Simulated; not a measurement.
Basis-set extrapolation for `C#C[Si](N)(O)S` (PBE0-D4/def2-TZVP geometry, frozen core). Multiplicity 1, RHF reference.

```json
{"": "HF", "def2-TZVPP": "-894.617439", "def2-QZVPP": "-894.647501"}
{"": "MP2 correlation", "def2-TZVPP": "-1.043071", "def2-QZVPP": "-1.123242"}
{"": "CCSD(T) correlation", "def2-TZVPP": "-1.128581", "def2-QZVPP": "not run"}
```

Energies in hartree. Use E(X) = E(∞) + A·exp(−7.88·√X) for Hartree–Fock and E(X) = E(∞) + B·X^(−2.97) for correlation, with X = 3 and 4, and add CCSD(T) minus MP2 of the smaller set to the MP2 limit.

Problem. What is the CCSD(T) energy at the basis-set limit?

Solution. HF limit: -894.647501 + (-0.030062) × 0.13774 = -894.65164. MP2 limit: -1.123242 + (-0.080171) × 0.74074 = -1.18263. Higher-order term: -1.128581 − (-1.043071) = -0.08551. Total: -895.91978 hartree, 109.0 kcal/mol below CCSD(T)/def2-TZVPP.

Wall-clock times of runs on this molecule (11 atoms): PBE0-D4/def2-TZVPP single point, 4.3 s; CCSD(T)/def2-TZVPP single point, 4.9 min. They ran on 4 threads of Arm Neoverse V1. The hosts were shared, so the times are rough. The program was a development build.
